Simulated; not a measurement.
Results of a calculation; reference values are marked as such.
Species: No+. Configuration: [Rn] 5f14 7s1.

Code: a radial shooting solver on a logarithmic mesh with Libxc functionals. Model: Dirac Kohn-Sham, PBE, spin-unpolarised, spherical densities, point nucleus.

Energy parts (Ry):
part                        energy
total                  -73623.6239
kinetic                 97072.8096
electron-nucleus      -196517.6539
Hartree                 26989.3486
exchange-correlation    -1168.1283

Orbitals (lengths in bohr, moments of r in powers of bohr; r(max) is where P^2 peaks):
orbital  occ.  eigenvalue (Ry)      <r>   <1/r>    r(max)
1s1/2       2        -11025.25  0.01157   151.4  0.006594
2s1/2       2        -2144.910  0.04770   39.23   0.04101
2p1/2       2        -2073.166  0.03802   38.99   0.02829
2p3/2       4        -1595.433  0.04974   25.71   0.03864
3s1/2       2        -558.5472   0.1251   14.02    0.1167
3p1/2       2        -526.2873   0.1168   13.87    0.1073
3p3/2       4        -413.2394   0.1377   10.34    0.1276
3d3/2       4        -365.0249   0.1180   10.24   0.09730
3d5/2       6        -343.7133   0.1240   9.621    0.1025
4s1/2       2        -150.5868   0.2695   5.998    0.2587
4p1/2       2        -135.6923   0.2665   5.870    0.2539
4p3/2       4        -104.7303   0.3060   4.662    0.2920
4d3/2       4        -81.98049   0.2991   4.491    0.2784
4d5/2       6        -76.56556   0.3103   4.271    0.2888
4f5/2       6        -46.58661   0.2921   4.038    0.2401
4f7/2       8        -45.06470   0.2974   3.956    0.2445
5s1/2       2        -35.13221   0.5454   2.728    0.5241
5p1/2       2        -28.94500   0.5611   2.609    0.5342
5p3/2       4        -20.79621   0.6439   2.142    0.6094
5d3/2       4        -11.93924   0.7009   1.923    0.6423
5d5/2       6        -10.74765   0.7290   1.833    0.6656
6s1/2       2         -5.19079    1.207   1.123     1.097
6p1/2       2         -3.35466    1.348  0.9920     1.188
6p3/2       4         -2.13906    1.647  0.7831     1.419
5f5/2       6         -1.02263    1.036   1.303    0.7778
5f7/2       8         -0.85115    1.081   1.255    0.7951
7s1/2       1         -0.72123    3.411  0.3669     2.937

The highest occupied level is 7s1/2 at -9.813 eV. Summed over all electrons, <r^2> = 65.17 bohr^2, which gives a Langevin (diamagnetic) susceptibility term of -51.6 x 10^-6 cm^3/mol.

Run time: the run behind this took 0.26 s on one thread (processor not recorded).
